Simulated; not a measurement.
Reactions of trisilane, H8Si3.

Computed with an electronic-structure code on PBE0-D4/def2-TZVP structures; ΔE is electronic, products minus reactants. CBS: MP2 limit from def2 TZ/QZ plus the TZ coupled-cluster correction, frozen cores. This one scheme is used for every species, atoms too. DFT in def2-TZVPP. Open shells (•) are unrestricted, without spin–orbit coupling. Spin–orbit coupling would lower the free atoms: a little for F. def2 core potentials past Kr. For Se, Te outer-core shells are correlated without core-valence functions, so the limit isn't a true one: a few kJ/mol of doubt a bond, and 10 to 20 or more in all where bonds break to atoms. Scalar relativity is left out up to krypton. One conformer a species, not always the lowest.

```json
{"reaction": "`[SiH3][SiH2][SiH3]` + `CO[Si](N)(O)O` → `CO[Si](N)(O)[SiH3]` + `O[SiH2][SiH3]`", "ωB97X-V (kJ/mol)": "59", "B2PLYP (kJ/mol)": "59"}
{"reaction": "`[SiH3][SiH2][SiH3]` + `FC1O[SiH2]1` → `FC1([SiH3])O[SiH2]1` + `[SiH3][SiH3]`", "ωB97X-V (kJ/mol)": "20", "B2PLYP (kJ/mol)": "17"}
{"reaction": "`[SiH3][SiH2][SiH3]` → H• + `[SiH2][SiH2][SiH3]`•", "ωB97X-V (kJ/mol)": "393", "B2PLYP (kJ/mol)": "385"}
{"reaction": "`[SiH3][SiH2][SiH3]` + F• → `[SiH2][SiH2][SiH3]`• + H–F", "ωB97X-V (kJ/mol)": "-183", "B2PLYP (kJ/mol)": "-194"}
{"reaction": "`[SiH3][SiH2][SiH3]` + H₂Te → `[SiH3][SiH2][TeH]` + SiH₄", "ωB97X-V (kJ/mol)": "-51", "B2PLYP (kJ/mol)": "-56"}
{"reaction": "`[SiH3][SiH2][SiH3]` + `CSS` → `CSS[SiH2][SiH3]` + SiH₄", "ωB97X-V (kJ/mol)": "-49", "B2PLYP (kJ/mol)": "-52"}
{"reaction": "`[SiH3][SiH2][SiH3]` + `OBS` → `OB(S)[SiH2][SiH3]` + SiH₄", "ωB97X-V (kJ/mol)": "20", "B2PLYP (kJ/mol)": "20"}
{"reaction": "`[SiH3][SiH2][SiH3]` + `NC=O` → `O=CN[SiH3]` + `[SiH3][SiH3]`", "ωB97X-V (kJ/mol)": "-41", "B2PLYP (kJ/mol)": "-46"}
{"reaction": "`[SiH3][SiH2][SiH3]` + `[NH2][AlH][SeH]` → `[SiH3][NH][AlH][SeH]` + `[SiH3][SiH3]`", "ωB97X-V (kJ/mol)": "-45", "B2PLYP (kJ/mol)": "-49"}
{"reaction": "`[SiH3][SiH2][SiH3]` + H• → `[SiH2][SiH2][SiH3]`• + H₂", "ωB97X-V (kJ/mol)": "-57", "B2PLYP (kJ/mol)": "-68"}
```

Question: Give the CCSD(T)/CBS values in the same order. (Best estimate.)

Answer: The calculation gave: 62, 19, 394, -202, -58, -54, 19, -44, -47, -67 kJ/mol.

Largest T1 diagnostic: 0.016, for `NC=O`.

Wall-clock times of runs on species here (2 to 15 atoms): PBE0-D4/def2-TZVPP single point (21 runs), 0.05 to 8 s each on 2 to 4 threads, plus one NVIDIA H100 GPU for 2 of the runs; wB97X-V/def2-TZVPP single point (21 runs), 0.15 to 15 s each on 2 to 4 threads, plus one NVIDIA H100 GPU for 2 of the runs; PBE0-D4/def2-TZVP relaxation (21 runs), 0.15 s to 1.9 min each on 2 to 4 threads, plus one NVIDIA H100 GPU for 2 of the runs; PBE0-D4/def2-TZVP vibrational analysis (15 runs), 0.15 s to 3.1 min each on 2 to 4 threads. They ran on various AMD EPYC, Arm Neoverse and Intel Xeon processors (where recorded). Some hosts and some GPUs were shared, so the times are rough. The program was a development build.
